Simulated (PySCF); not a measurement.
## Ionisation energy of Rn by level of theory

Rn [Rn] (1S) → Rn⁺ [Xe] 4f14 5d10 6s2 6p5 (2P), as a difference of total energies. All numbers are calculated (PySCF 2.14, a scalar-relativistic core potential, in cc-pVTZ-PP with ECP60MDF (5s4p3d1f, 39 functions)). Correlated levels: valence: 5s2 5p6 5d10 frozen. The calculations carry no spin-orbit coupling.

| method | ionisation energy (eV) |
| --- | --- |
| UHF | 10.844 |
| M06-2X | 11.628 |
| r2SCAN | 11.757 |
| MP2 (valence) | 11.573 |
| SCS-MP2 (valence) | 11.515 |
| CCSD (valence) | 11.512 |
| CCSD(T) (valence) | 11.543 |

**Question.** How much does correlation contribute at CCSD(T) (valence)?

**Answer.** 11.543 − (10.844) = 0.699 eV, measured against UHF.

The reference lies between the lowest fine-structure levels, while these numbers refer to the centres of the terms.

Errors of the correlated levels include the incompleteness of this basis and the frozen core.

For comparison: 10.748 eV (measured; NIST Atomic Spectra Database, ionization energies).
